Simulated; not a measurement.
Th15+, configuration [Xe] 4f14 5d7 (the NIST ground configuration).

All-electron calculation, Dirac Kohn-Sham, exchange-only PBE, spin-unpolarised, spherical densities, finite nucleus; open shells fill j = l - 1/2 first; Fermi nuclear charge, rms radius 5.7848 fm. Program: a radial shooting solver on a logarithmic mesh with Libxc functionals.

Energy parts (eV):
total: -719729.52
kinetic: 870790.96
electron-nucleus: -1827925.00
Hartree: 249510.51
exchange: -12105.98

Orbitals (lengths in bohr, moments of r in powers of bohr; <r^-3> diverges for s and p1/2):
orbital,occ.,eigenvalue (eV),<r^-3>,small-component weight
1s1/2,2,-109931.0,-,1.21e-01
2s1/2,2,-20578.80,-,2.84e-02
2p1/2,2,-19857.46,-,2.85e-02
2p3/2,4,-16424.33,32630,2.43e-02
3s1/2,2,-5350.259,-,9.71e-03
3p1/2,2,-5018.544,-,9.68e-03
3p3/2,4,-4231.916,8019,8.44e-03
3d3/2,4,-3695.710,1424,8.33e-03
3d5/2,6,-3534.173,1109,8.02e-03
4s1/2,2,-1535.257,-,3.50e-03
4p1/2,2,-1386.004,-,3.40e-03
4p3/2,4,-1182.650,2094,2.93e-03
4d3/2,4,-941.8198,347.2,2.72e-03
4d5/2,6,-904.0951,263.6,2.61e-03
4f5/2,6,-588.1343,64.18,2.27e-03
4f7/2,8,-578.4564,60.26,2.22e-03
5s1/2,2,-527.0007,-,1.14e-03
5p1/2,2,-468.8099,-,1.06e-03
5p3/2,4,-419.0125,518.1,9.14e-04
5d3/2,4,-330.8124,75.23,7.62e-04
5d5/2,3,-322.7059,57.26,7.33e-04

The highest occupied level is 5d5/2 at -322.71 eV. The density falls to 0.001 e/bohr^3 at r = 2.00 bohr. The electron density at the nucleus is 5.215e+06 e/bohr^3. For comparison, the ionisation energy in NIST's Atomic Spectra Database is 336 eV (theoretical). In exact Kohn-Sham theory the highest level is minus the ionisation energy, but local and semilocal functionals leave it too shallow, through self-interaction and a potential that decays too fast; potentials with the right tail come closer. Summed over all electrons, <r^2> = 16.14 bohr^2, which gives a Langevin (diamagnetic) susceptibility term of -12.8 x 10^-6 cm^3/mol.

Beside tabulated values, note that spin-unpolarised runs miss the spin-polarisation part of the exchange energy of open shells.

Timing: the calculation behind this took 0.14 s of wall time on one thread (processor not recorded).
